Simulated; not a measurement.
Reactions of `CB(O)[SiH2][SiH3]`.

Isolated molecules relaxed with PBE0-D4/def2-TZVP; ΔE leaves out vibrations. CCSD(T)/CBS adds triple-zeta CCSD(T) − MP2 to the extrapolated MP2 energy (def2 sets, frozen cores). This one scheme is used for every species. DFT in def2-TZVPP. For As, Ge, Se outer-core shells are correlated without core-valence functions, which leaves a few kJ/mol of doubt a bond. Scalar relativity is left out up to krypton. One conformer a species, not always the lowest.

```csv
reaction,PBE-D4 (kJ/mol),MP2/CBS(def2) (kJ/mol),HF/CBS(def2) (kJ/mol)
`CB(O)[SiH2][SiH3]` + `[NH2][AlH2]` → `[AlH2][NH][SiH2][SiH3]` + `CBO`,-46,-71,-86
`CB(O)[SiH2][SiH3]` + `[NH2][GeH3]` → `[SiH3][SiH2][NH][GeH3]` + `CBO`,-48,-76,-90
`CB(O)[SiH2][SiH3]` + `O[CH2][ZnH]` → `[SiH3]O[CH2][ZnH]` + `CB(O)[SiH3]`,-60,-95,-117
`CB(O)[SiH2][SiH3]` + `OBO` → `OBO[SiH2][SiH3]` + `CBO`,-74,-102,-128
`CB(O)[SiH2][SiH3]` + CH₃SH → `CSB(C)O` + disilane,-84,-99,-95
`CB(O)[SiH2][SiH3]` + arsine → `[SiH3][AsH2]` + `CB(O)[SiH3]`,-13,-28,-28
`CB(O)[SiH2][SiH3]` + H₂Se → `CB(O)[SeH]` + disilane,-72,-91,-91
`CB(O)[SiH2][SiH3]` + `[CH3][AlH][OH]` → `[CH3][AlH][O][SiH2][SiH3]` + `CBO`,-95,-123,-153
`CB(O)[SiH2][SiH3]` + CH₃SH → `CS[SiH2][SiH3]` + `CBO`,-64,-84,-83
`CB(O)[SiH2][SiH3]` + `[O]1[AlH][SiH2]1` → `[SiH3][SiH]1[O][AlH]1` + `CB(O)[SiH3]`,3,4,2
```

Q: Give the CCSD(T)/CBS values in the same order. (Best estimate.)

A: the program gave: -65, -69, -87, -97, -91, -22, -83, -118, -74, 4 kJ/mol.

Largest T1 diagnostic: 0.016, for `[SiH3][SiH]1[O][AlH]1`.

Wall-clock times of runs on species here (3 to 14 atoms): PBE-D4/def2-TZVPP single point (23 runs), 0.35 to 4.3 s each; PBE0-D4/def2-TZVPP single point (23 runs), 0.35 to 6 s each; CCSD(T)/def2-TZVPP single point (21 runs), 0.95 s to 18 min each; PBE0-D4/def2-TZVP vibrational analysis (18 runs), 4.5 s to 3.2 min each. They ran on 2 to 4 threads of various AMD EPYC, Arm Neoverse and Intel Xeon processors (where recorded). Some hosts were shared, so the times are rough. The program was a development build.
